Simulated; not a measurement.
Reactions of `BN(C)[SiH2]F`.

Computed with an electronic-structure code on PBE0-D4/def2-TZVP structures; ΔE is electronic, products minus reactants. CBS: MP2 limit from def2 TZ/QZ plus the TZ coupled-cluster correction, frozen cores. This one scheme is used for every species. Functionals use def2-TZVPP. Open shells (•) are unrestricted, without spin–orbit coupling. Elements past krypton have def2 core potentials. For Ge, Sn outer-core shells are correlated without core-valence functions, which leaves a few kJ/mol of doubt a bond. Scalar relativity is left out up to krypton. Each species was taken in one conformer, which may not be the lowest.

```csv
reaction,ωB97X-V (kJ/mol),PBE-D4 (kJ/mol),ωB97M-V (kJ/mol),CCSD(T)/CBS(def2) (kJ/mol)
`BN(C)[SiH2]F` + `[SiH3]N[SiH3]` → `BN([SiH3])[SiH3]` + `CN[SiH2]F`,10,10,10,11
`BN(C)[SiH2]F` → `B[N]C`• + `F[SiH2]`•,469,425,474,483
`BN(C)[SiH2]F` → `BNC` + `F[SiH]`,263,243,248,259
`BN(C)[SiH2]F` + H₂ → `BN(C)[SiH3]` + H–F,129,120,131,127
`BN(C)[SiH2]F` → `BN[SiH2]F` + `[CH2]` (triplet),413,410,403,401
`BN(C)[SiH2]F` + `[OH][GeH3]` → `B[O][GeH3]` + `CN[SiH2]F`,-12,-8,-11,-9
`BN(C)[SiH2]F` + CH₃NH₂ → `CN[SiH2]F` + `BNC`,-23,-26,-23,-20
`BN(C)[SiH2]F` + `[SiH3]P` → `F[SiH2]P[SiH3]` + `BNC`,27,11,29,29
`BN(C)[SiH2]F` + `[OH][Sn]([OH])([F])[Cl]` → `C[O][Sn]([OH])([F])[Cl]` + `BN[SiH2]F`,21,24,23,23
`BN(C)[SiH2]F` → `[BH2]`• + `C[N][SiH2]F`•,605,598,615,616
```

Largest T1 diagnostic: 0.024, for `B[N]C`•.

Wall-clock times of runs on species here (2 to 12 atoms): PBE-D4/def2-TZVPP single point (22 runs), 0.1 to 4.5 s each on 2 to 4 threads, plus one NVIDIA H100 GPU for one of the runs; PBE0-D4/def2-TZVP vibrational analysis (20 runs), 0.15 s to 3.8 min each on 2 to 4 threads. They ran on various AMD EPYC, Arm Neoverse and Intel Xeon processors (where recorded). Some hosts and some GPUs were shared with other jobs. The program was a development build.
